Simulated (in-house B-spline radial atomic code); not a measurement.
Radial electron density of the plutonium ion Pu²⁺, [Kr] (4d3/2)4 (4d5/2)5 4f14 5s2 5p6 (5d3/2)3 (5d5/2)6 5f6 6s2 6p6 7s2. Method: Dirac-Hartree-Fock, average of the jj configuration, Fermi nucleus of rms radius 5.8948 fm. Calculated with a B-spline radial code for spherical atoms.

Columns: r (bohr), 4πr²n(r) (electrons per bohr), bar.

```
0.000268    4.072 #
0.000338    5.751 #
0.000427    8.069 ##
0.000538    11.18 ###
0.000679    15.41 ####
0.000856       21 #####
 0.00108    28.35 #######
 0.00136    37.74 #########
 0.00172    49.74 ############
 0.00217    64.19 ################
 0.00273    80.77 ####################
 0.00345    99.26 ########################
 0.00435    117.6 #############################
 0.00548    133.6 ################################
 0.00692    144.4 ###################################
 0.00872    147.6 ####################################
   0.011    142.8 ###################################
  0.0139    133.9 #################################
  0.0175    128.9 ###############################
  0.0221    136.1 #################################
  0.0278    156.2 ######################################
  0.0351    177.7 ###########################################
  0.0443    181.2 ############################################
  0.0559    162.6 #######################################
  0.0704    146.9 ####################################
  0.0889    159.2 #######################################
   0.112    178.1 ###########################################
   0.141    159.5 #######################################
   0.178    119.4 #############################
   0.225    115.7 ############################
   0.284    128.3 ###############################
   0.358    100.5 ########################
   0.451    58.15 ##############
   0.569    43.32 ###########
   0.718    38.78 #########
   0.905    27.57 #######
    1.14    18.01 ####
    1.44    11.97 ###
    1.82    6.595 ##
    2.29    2.949 #
    2.89    1.421 
    3.64   0.7753 
    4.59   0.3056 
    5.79  0.06499 
    7.31 0.006184 
    9.22 0.0002219 
    11.6 2.468e-06
```

On this grid the curve has 4 maxima, near 0.00872, 0.0443, 0.112, 0.284 bohr.

The 5d5/2 radial function P(r) = rR(r), positive near the nucleus, with its small component Q(r) (sign convention: Q ≈ (P' + κP/r)/2c):

```json
{"r (bohr)": "0.00548", "P": "0.002099", "Q": "-0.0002405"}
{"r (bohr)": "0.00872", "P": "0.007383", "Q": "-0.0008414"}
{"r (bohr)": "0.0139", "P": "0.02461", "Q": "-0.00279"}
{"r (bohr)": "0.0221", "P": "0.07429", "Q": "-0.008391"}
{"r (bohr)": "0.0351", "P": "0.1931", "Q": "-0.02187"}
{"r (bohr)": "0.0559", "P": "0.3951", "Q": "-0.04589"}
{"r (bohr)": "0.0889", "P": "0.5137", "Q": "-0.0671"}
{"r (bohr)": "0.141", "P": "0.1429", "Q": "-0.04965"}
{"r (bohr)": "0.225", "P": "-0.6245", "Q": "0.01145"}
{"r (bohr)": "0.358", "P": "-0.4094", "Q": "0.03529"}
{"r (bohr)": "0.569", "P": "0.9175", "Q": "-0.002153"}
{"r (bohr)": "0.905", "P": "1.173", "Q": "-0.01906"}
{"r (bohr)": "1.44", "P": "0.4077", "Q": "-0.006715"}
{"r (bohr)": "2.29", "P": "0.04402", "Q": "-0.0006429"}
{"r (bohr)": "3.64", "P": "0.0013", "Q": "-1.56e-05"}
```

The run behind this took 1.6 s of wall time on one thread (processor not recorded).
